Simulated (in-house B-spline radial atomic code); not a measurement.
Ionisation energies along the 79-electron series, configuration [Xe] 4f14 5d10 6s1, as differences of self-consistent energies. Dirac energy differences include first-order Breit, QED and recoil terms. NIST's values go from ground level to ground level; the uncertainty of those that are theory runs from under 0.1 % in few-electron ions to several per cent in heavy many-electron ones. Computed with a radial B-spline atomic code at the basis-set limit: Dirac-Hartree-Fock, average of the configuration, finite nuclei.

```tsv
ion	configuration after	ionisation energy (eV)	IE/(q+1)² (eV)	-ε less Coulomb ΔSCF (eV)	Breit and QED recoil part (eV)	tabulated value (eV)	tabulated kind	computed minus tabulated (eV)
Fr8+	[Xe] 4f14 5d10	120.4	1.4869	0.24175	-0.20573	120	tabulated theory	0.4
Ra9+	[Xe] 4f14 5d10	139.7	1.3974	0.2446	-0.23627	140	tabulated theory	-0.3
Ac10+	[Xe] 4f14 5d10	160.1	1.3232	0.24771	-0.26911	161.1	tabulated theory	-1.0
Th11+	[Xe] 4f14 5d10	?	?	?	?	?	tabulated theory	?
Pa12+	[Xe] 4f14 5d10	204.0	1.207	0.25446	-0.34181	203	tabulated theory	1.0
U13+	[Xe] 4f14 5d10	227.5	1.1606	0.25804	-0.3817	227	tabulated theory	0.5
Np14+	[Xe] 4f14 5d10	252.0	1.1201	0.26183	-0.42451	252	tabulated theory	0.0
Pu15+	[Xe] 4f14 5d10	277.6	1.0843	0.26567	-0.46964	278	tabulated theory	-0.4
Am16+	[Xe] 4f14 5d10	304.2	1.0526	0.26969	-0.51775	305	tabulated theory	-0.8
Cm17+	[Xe] 4f14 5d10	331.9	1.0243	0.27387	-0.56895	332	tabulated theory	-0.1
Bk18+	[Xe] 4f14 5d10	360.6	0.99886	0.27816	-0.62298	361	tabulated theory	-0.4
Cf19+	[Xe] 4f14 5d10	390.4	0.97588	0.28256	-0.68002	390	tabulated theory	0.4
Es20+	[Xe] 4f14 5d10	?	?	?	?	?	tabulated theory	?
Fm21+	[Xe] 4f14 5d10	453.1	0.93609	0.29179	-0.80382	453	tabulated theory	0.1
Md22+	[Xe] 4f14 5d10	?	?	?	?	?	tabulated theory	?
No23+	[Xe] 4f14 5d10	520.1	0.90294	0.30159	-0.94134	520	tabulated theory	0.1
```

**Question.** Fill in the row of Th11+.

**Answer.** ionisation energy (eV): 181.5; IE/(q+1)² (eV): 1.2605; -ε less Coulomb ΔSCF (eV): 0.25098; Breit and QED recoil part (eV): -0.30416; tabulated value (eV): 181; computed minus tabulated (eV): 0.5.

**Question.** Fill in the row of Es20+.

**Answer.** ionisation energy (eV): 421.2; IE/(q+1)² (eV): 0.95505; -ε less Coulomb ΔSCF (eV): 0.28711; Breit and QED recoil part (eV): -0.74032; tabulated value (eV): 421; computed minus tabulated (eV): 0.2.

**Question.** Fill in the row of Md22+.

**Answer.** ionisation energy (eV): 486.0; IE/(q+1)² (eV): 0.91878; -ε less Coulomb ΔSCF (eV): 0.29661; Breit and QED recoil part (eV): -0.87082; tabulated value (eV): 486; computed minus tabulated (eV): 0.0.

Run times: 32 timed runs behind this needed 0.73 to 2.3 s of wall time each (median 1.2 s), on one thread (processor not recorded).
